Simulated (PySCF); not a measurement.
Isomers of C5H11ClSi.

All values: PBE0/def2-SVPD (PySCF) at GFN2-xTB geometries, gas phase, one conformer each. Core orbitals are frozen in the response; Δα² is half the sum of the squared differences of the principal polarisabilities.

(1) Rank by HOMO energy, lowest first.
A. `[CH3:1][CH:2]([CH3:3])[SiH2:4]/[CH:5]=[CH:6]\[Cl:7]` with C1–C2–Si4–C5 -178°, C2–Si4–C5–C6 -70°
B. `[SiH3:1][C@@H:2]1[CH2:3][CH2:4][CH2:5][C@H:6]1[Cl:7]` with Si1–C2–C3–C4 -165°, C2–C3–C4–C5 25°, C3–C4–C5–C6 0°, C4–C5–C6–Cl7 -148°
C. `[SiH3:1][CH2:2]/[CH:3]=[CH:4]/[CH2:5][CH2:6][Cl:7]` with Si1–C2–C3–C4 108°, C3–C4–C5–C6 122°, C4–C5–C6–Cl7 -179°

(2) Rank by mean static polarisability, highest first.
A. `[SiH3:1][C@@H:2]1[CH2:3][CH2:4][CH2:5][C@H:6]1[Cl:7]` with Si1–C2–C3–C4 -165°, C2–C3–C4–C5 25°, C3–C4–C5–C6 0°, C4–C5–C6–Cl7 -148°
B. `[CH3:1][CH:2]([CH3:3])[SiH2:4]/[CH:5]=[CH:6]\[Cl:7]` with C1–C2–Si4–C5 -178°, C2–Si4–C5–C6 -70°
C. `[SiH3:1][CH2:2]/[CH:3]=[CH:4]/[CH2:5][CH2:6][Cl:7]` with Si1–C2–C3–C4 108°, C3–C4–C5–C6 122°, C4–C5–C6–Cl7 -179°
D. `[SiH3:1][CH2:2]/[CH:3]=[CH:4]\[CH2:5][CH2:6][Cl:7]` with Si1–C2–C3–C4 88°, C3–C4–C5–C6 -116°, C4–C5–C6–Cl7 178°

(3) Rank by polarisability anisotropy Δα, lowest first.
A. `[SiH3:1][CH2:2]/[CH:3]=[CH:4]/[CH2:5][CH2:6][Cl:7]` with Si1–C2–C3–C4 108°, C3–C4–C5–C6 122°, C4–C5–C6–Cl7 -179°
B. `[SiH3:1][C@@H:2]1[CH2:3][CH2:4][CH2:5][C@@H:6]1[Cl:7]` with Si1–C2–C3–C4 -166°, C2–C3–C4–C5 38°, C3–C4–C5–C6 -21°, C4–C5–C6–Cl7 115°
C. `[SiH3:1][CH2:2]/[CH:3]=[CH:4]\[CH2:5][CH2:6][Cl:7]` with Si1–C2–C3–C4 88°, C3–C4–C5–C6 -116°, C4–C5–C6–Cl7 178°
D. `[SiH3:1][C@@H:2]1[CH2:3][CH2:4][CH2:5][C@H:6]1[Cl:7]` with Si1–C2–C3–C4 -165°, C2–C3–C4–C5 25°, C3–C4–C5–C6 0°, C4–C5–C6–Cl7 -148°

Answers

(1) B (-8.19 eV), A (-7.48 eV), C (-7.14 eV).

(2) C (15.86 Å³), D (15.43 Å³), B (14.96 Å³), A (14.39 Å³).

(3) B (3.18 Å³), D (3.64 Å³), C (5.48 Å³), A (8.28 Å³).

All values together:

```tsv
SMILES	μ (D)	HOMO (eV)	LUMO (eV)	α (Å³)	Δα (Å³)
[SiH3][C@@H]1CCC[C@H]1Cl	2.31	-8.19	0.26	14.39	3.64
[SiH3]C/C=C\CCCl	2.36	-7.13	-0.15	15.43	5.48
[SiH3][C@@H]1CCC[C@@H]1Cl	2.31	-8.26	0.31	14.25	3.18
[SiH3][C@@H]1CC[C@@H](Cl)C1	1.88	-8.13	0.36	14.44	3.80
C=C(Cl)[SiH2]C(C)C	1.37	-7.54	-0.62	15.09	3.68
[SiH3]C/C=C/CCCl	2.44	-7.14	-0.19	15.86	8.28
CC(C)[SiH2]/C=C\Cl	1.14	-7.48	-0.78	14.96	3.50
```

Conformers: `[SiH3:1][C@@H:2]1[CH2:3][CH2:4][CH2:5][C@H:6]1[Cl:7]` with Si1–C2–C3–C4 -165°, C2–C3–C4–C5 25°, C3–C4–C5–C6 0°, C4–C5–C6–Cl7 -148°; `[SiH3:1][CH2:2]/[CH:3]=[CH:4]\[CH2:5][CH2:6][Cl:7]` with Si1–C2–C3–C4 88°, C3–C4–C5–C6 -116°, C4–C5–C6–Cl7 178°; `[SiH3:1][C@@H:2]1[CH2:3][CH2:4][CH2:5][C@@H:6]1[Cl:7]` with Si1–C2–C3–C4 -166°, C2–C3–C4–C5 38°, C3–C4–C5–C6 -21°, C4–C5–C6–Cl7 115°; `[SiH3:1][C@@H:2]1[CH2:3][CH2:4][C@@H:5]([Cl:6])[CH2:7]1` with Si1–C2–C3–C4 -160°, C2–C3–C4–C5 15°, C3–C4–C5–Cl6 -107°, C4–C5–C7–C2 -34°; `[CH2:1]=[C:2]([Cl:3])[SiH2:4][CH:5]([CH3:6])[CH3:7]` with C1–C2–Si4–C5 122°, C2–Si4–C5–C6 178°; `[SiH3:1][CH2:2]/[CH:3]=[CH:4]/[CH2:5][CH2:6][Cl:7]` with Si1–C2–C3–C4 108°, C3–C4–C5–C6 122°, C4–C5–C6–Cl7 -179°; `[CH3:1][CH:2]([CH3:3])[SiH2:4]/[CH:5]=[CH:6]\[Cl:7]` with C1–C2–Si4–C5 -178°, C2–Si4–C5–C6 -70°.

Timing: 7 timed runs behind this (TDDFT PBE0/def2-SVPD; inputs of 18 atoms) took 45 s to 1.9 min of wall time each (median 99 s), on one thread of various Arm Neoverse processors. The hosts were shared with other jobs.
